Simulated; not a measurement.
Reactions of CH6BNO2, SMILES `NCB(O)O`.

Computed with an electronic-structure code on PBE0-D4/def2-TZVP structures; ΔE is electronic, products minus reactants. CBS: MP2 limit from def2 TZ/QZ plus the TZ coupled-cluster correction, frozen cores. This one scheme is used for every species, atoms too. DFT in def2-TZVPP. Open shells (•) are unrestricted, without spin–orbit coupling. Spin–orbit coupling would lower the free atoms: a little for B, C, O. One conformer a species, not always the lowest.

```csv
reaction,PBE0-D4 (kJ/mol),MP2/CBS(def2) (kJ/mol),ωB97M-V (kJ/mol),CCSD(T)/CBS(def2) (kJ/mol)
`NCB(O)O` + `C[SiH](F)[SiH2]F` → `OB(O)[SiH2]F` + `C[SiH](F)CN`,33,27,27,28
`NCB(O)O` + `C=CO[Si](Cl)(Cl)Cl` → `OB(O)O[Si](Cl)(Cl)Cl` + `C=CCN`,-138,-150,-142,-148
`NCB(O)O` + `CCO` → `CCOB(O)O` + CH₃NH₂,-107,-113,-111,-113
`NCB(O)O` + `PS` → `NCSP` + `OBO`,36,32,41,37
`NCB(O)O` → B• + C• + 6 H• + N• + 2 O•,4430,4525,4449,4425
```

Largest T1 diagnostic: 0.014, for B•.

Wall times of runs on species here: PBE0-D4/def2-TZVP vibrational analysis (7 runs), 20 s to 3.3 min each. They ran on 2 to 4 threads of Arm Neoverse V1 or Intel Xeon Platinum 8259CL (where recorded). Some shared hosts; development build.
